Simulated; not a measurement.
Program: an electronic-structure code.

Input:

```yaml
crystal:
  lattice:
    - [5.637839, 0.0, 0.0]
    - [0.0, 5.637839, 0.0]
    - [0.0, 0.0, 5.637839]
  atoms:
    - { symbol: O, position: [0.91595242, 0.97464983, 0.7028692] }
    - { symbol: H, position: [0.82169439, 0.82842705, 0.75024331] }
    - { symbol: H, position: [0.8450343, 1.0545404, 0.56101423] }
    - { symbol: O, position: [0.19765781, 0.85901813, 0.07439052] }
    - { symbol: H, position: [0.27827681, 0.94791868, 0.20606156] }
    - { symbol: H, position: [0.25170535, 0.69579176, 0.11225526] }
    - { symbol: O, position: [0.37930736, 0.43351703, 0.21215214] }
    - { symbol: H, position: [0.50701365, 0.49147577, 0.11402677] }
    - { symbol: H, position: [0.43494698, 0.27893055, 0.28996133] }
    - { symbol: O, position: [0.18442086, 0.50480748, 0.64688794] }
    - { symbol: H, position: [0.24820266, 0.45751952, 0.48896775] }
    - { symbol: H, position: [0.01653817, 0.47843274, 0.63032402] }
    - { symbol: O, position: [0.70113286, 0.56234255, 0.85680137] }
    - { symbol: H, position: [0.78092137, 0.45024416, 0.98008288] }
    - { symbol: H, position: [0.62222819, 0.43778665, 0.75432636] }
    - { symbol: O, position: [-0.05688862, 0.25734331, 0.17360049] }
    - { symbol: H, position: [0.09997232, 0.30687298, 0.14203284] }
    - { symbol: H, position: [-0.05751053, 0.09990798, 0.12720948] }
    - { symbol: Ag, position: [0.32756712, 0.93312169, 0.7233718] }
    - { symbol: F, position: [0.48022794, 1.05133985, 0.38314925] }
basis:
  ecutwfc: 420.0
kpoints:
  mp_grid: { grid: [1, 1, 1] }
hamiltonian:
  xc: pbe
  dispersion: d3bj
scf:
  occupations: { method: fermi_dirac, width: 0.02 }
  lower_state_search: "off"
  max_iter: 92
md:
  timestep: 0.5
  n_steps: 25
  ensemble: NVE
  temperature: 400.0
  initial_velocities: maxwell_boltzmann
  seed: 746501
  nose_hoover: { tau: 50.0, chain_length: 5 }
  masses: [{ species: H, mass: 2.014 }]
```

Launched with:

```bash
$ dft run input.yaml --threads 1 --pin off --max-ram 3072MiB --backend cpu --events-out ev --progress --plain --runs-dir out
```

Task: What does the program answer?

Result: The program refused the input.

```
Error: YAML parse error: error: line 41 column 13: unknown variant `NVE`, expected one of nve, nve_milne, nvt_langevin, nvt_nose_hoover, npt_langevin
  --> <input>:41:13
   |
39 |   timestep: 0.5
40 |   n_steps: 25
41 |   ensemble: NVE
   |             ^ unknown variant `NVE`, expected one of nve, nve_milne, nvt_langevin, nvt_nose_hoover, npt_langevin
42 |   temperature: 400.0
43 |   initial_velocities: maxwell_boltzmann
```

Run time: the PBE-D3(BJ) dynamics run behind this (20 atoms in its input) lasted 0.02 s of wall time on one thread of Arm Neoverse V1. The host was shared, and the program was a development build.
